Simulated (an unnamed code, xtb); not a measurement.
One start relaxed at several levels (xtb for GFN2-xTB, else the unnamed code in def2-TZVP with def2 ECPs; the unnamed code runs unrestricted): W(O)2(OH)2 (intended: bonds 2 H–O, 4 O–W), positions of W1 and O2 exchanged.

```xyz
7

W     -1.1337     0.6620    -1.4856
O     -0.0100     0.3586    -0.2532
O      1.0994     1.6344    -0.1312
O      0.9086    -1.2196    -0.6320
H      1.4488    -1.9040    -1.0504
O     -0.8981     0.1612     1.3734
H     -1.4148     0.3074     2.1792
```
Charge 0, spin multiplicity 3.

Bonds are judged by distance (1.2 times the sum of covalent radii, 1.32 for bridging hydrogen, 1.5 where pieces are held stiffly; atoms across a flat four-ring of two O, N, S or halogen bridges, and doubly bridged s-block atoms, are not joined).

The multiplicity alone is fixed; the levels may sit in different spatial states.

```json
[
 {"level": "GFN2-xTB", "first stationary point": "minimum", "lowering from it (kcal/mol)": "0.0", "final structure": "same bonds", "point group": "C2", "O–O bonds (Å)": "-", "O–W bonds (Å)": "1.741 to 1.853", "O–H bonds (Å)": "0.964", "lowest mode (cm⁻¹)": "68", "rough cost (core-s, shared machine)": "-"},
 {"level": "PBE", "first stationary point": "minimum", "lowering from it (kcal/mol)": "0.0", "final structure": "formed O–O (bonds: 2 H–O, 1 O–O, 4 O–W)", "point group": "C1", "O–O bonds (Å)": "1.484", "O–W bonds (Å)": "1.900 to 1.929", "O–H bonds (Å)": "0.973 to 0.977", "lowest mode (cm⁻¹)": "68", "rough cost (core-s, shared machine)": "500"},
 {"level": "PBE0", "first stationary point": "minimum", "lowering from it (kcal/mol)": "0.0", "final structure": "formed O–O (bonds: 2 H–O, 1 O–O, 4 O–W)", "point group": "Cs", "O–O bonds (Å)": "1.451", "O–W bonds (Å)": "1.886 to 1.910", "O–H bonds (Å)": "0.962", "lowest mode (cm⁻¹)": "28", "rough cost (core-s, shared machine)": "1000"}
]
```

Spin–orbit coupling is left out, which matters for heavy atoms. The multiplicity was held at 3; other spin states were not compared, and one may lie lower.
GFN2-xTB: Another start of this set ends 14.0 kcal/mol lower at this level (bonds 1 H–O, 1 H–W, 4 O–W; C3v).
GFN2-xTB: This xTB method has no spin polarisation; the multiplicity only sets the occupations.
PBE: Another start of this set ends 43.1 kcal/mol lower at this level (the intended structure, bonds 2 H–O, 4 O–W; C1).
PBE, PBE0: At the end point <S²> = 2.01.
PBE0: Another start of this set ends 40.4 kcal/mol lower at this level (the intended structure, bonds 2 H–O, 4 O–W; C1).
